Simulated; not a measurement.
Reactions of B2FH4N (`NBBF`).

Computed with an electronic-structure code on PBE0-D4/def2-TZVP structures; ΔE is electronic, products minus reactants. CCSD(T)/CBS adds triple-zeta CCSD(T) − MP2 to the extrapolated MP2 energy (def2 sets, frozen cores). This one scheme is used for every species, atoms too. DFT in def2-TZVPP. No spin–orbit coupling; open shells (•) take unrestricted orbitals. Spin–orbit coupling would lower the free atoms: a little for B, F. Each species was taken in one conformer, which may not be the lowest.

| reaction | HF/CBS(def2) (eV) | ωB97M-V (eV) | PBE0-D4 (eV) | MP2/CBS(def2) (eV) | CCSD(T)/CBS(def2) (eV) |
| --- | --- | --- | --- | --- | --- |
| `NBBF` + HCl → `FBBCl` + NH₃ | 0.39 | 0.48 | 0.46 | 0.43 | 0.46 |
| `NBBF` + CH₄ → `CBBF` + NH₃ | 1.40 | 1.45 | 1.43 | 1.46 | 1.45 |
| `NBBF` + `OBO` → `OBOBF` + `BN` | -1.84 | -1.66 | -1.57 | -1.67 | -1.61 |
| `NBBF` → 2 B• + F• + 4 H• + N• | 23.70 | 31.69 | 31.59 | 32.01 | 31.33 |
| `NBBF` + `C=N` → `N=CBN` + `BF` | -0.40 | -0.36 | -0.32 | -0.41 | -0.35 |
| `NBBF` + SiH₄ → `FBB[SiH3]` + NH₃ | 1.57 | 1.58 | 1.46 | 1.58 | 1.53 |
| `NBBF` + H–F → `FBBF` + NH₃ | -0.15 | 0.07 | 0.13 | 0.15 | 0.12 |
| `NBBF` + `NCF` → `NBF` + `NCBF` | -2.28 | -2.22 | -2.15 | -2.32 | -2.21 |
| `NBBF` + `OC(F)(F)F` → `FBOC(F)(F)F` + `BN` | -1.85 | -1.71 | -1.61 | -1.72 | -1.67 |
| `NBBF` + H₂ → `BBN` + H–F | 1.15 | 1.25 | 1.18 | 1.21 | 1.20 |

Largest T1 diagnostic: 0.015, for `NBBF`.

Wall times of runs on species here (2 to 9 atoms): PBE0-D4/def2-TZVPP single point (23 runs), 0.05 to 4.9 s each; PBE0-D4/def2-TZVP vibrational analysis (22 runs), 0.15 s to 1.8 min each. They ran on 2 to 4 threads of various AMD EPYC, Arm Neoverse and Intel Xeon processors (where recorded). Some hosts were shared, and the program was a development build.
